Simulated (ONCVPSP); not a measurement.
## Configuration tests for Ga (Z = 31) (ONCV)

gallium (Ga), optimised norm-conserving Vanderbilt (ONCV), made with ONCVPSP 4.0.1 (LDA (Perdew-Wang 92), scalar-relativistic). Core [Ar], reference 3d10 4s1 4p2. Waves: 4s: rc 1.65 bohr, ncon 5, nbas 8, qcut 3.4 1/bohr, 2 projectors, debl 1.3 Ha; 4p: rc 2.75 bohr, ncon 3, nbas 8, qcut 3.1 1/bohr, 2 projectors, debl 1.9 Ha; 3d: rc 1.30 bohr, ncon 4, nbas 9, qcut 13.6 1/bohr, 3 projectors, debl 3.9 Ha. Local part: polynomial inside 1.00 bohr (lpopt 5, dvloc0 3 Ha). Core correction: Teter function, fcfact 3, rcfact 1.2.

Energies are relative to the spin-unpolarised reference configuration 3d10 4s1 4p2; without spin polarisation the order of configurations can differ from experiment. Not all tests gave a result: 1 of 4 tests not solved or not reliable.

```tsv
valence configuration	charge	ΔE all-electron (eV)	error AE − PS (meV)
3d10 4s2 4p1	0	-6.614	+8.5
3d10 4s2 4p0	+1	-0.731	+5.1
3d10 4s1 4p0	+2	20.767	-26
```

Note: no bound ghost flagged; GHOST(+) flagged for s at 27.3 eV, p at 96.4 eV.

Run time: the ONCVPSP run behind this needed 4.1 s of wall time on one thread (processor not recorded).
